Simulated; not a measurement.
`O=C=[N][Sn]([F])([F])[F]`, charge 0, multiplicity 1.

Q: Give a relaxed structure at PBE0-D4/def2-TZVP (the Gaussian-basis code of the program). (Estimate.)

A: Computed: 
Cartesian coordinates in Å:
```
O 0.239 2.836 1.081
C 0.002 1.914 0.422
N -0.285 1.011 -0.332
Sn -0.044 -0.936 -0.290
F -0.992 -1.735 1.127
F 1.766 -1.423 -0.113
F -0.686 -1.668 -1.895
```
Point group Cs.

Wall-clock times of runs on this molecule (7 atoms): PBE0-D4/def2-TZVP relaxation, 32 s; PBE0-D4/def2-TZVP vibrational analysis, 2.2 min. They ran on 4 threads of Arm Neoverse V2. The hosts were shared, and the program was a development build.
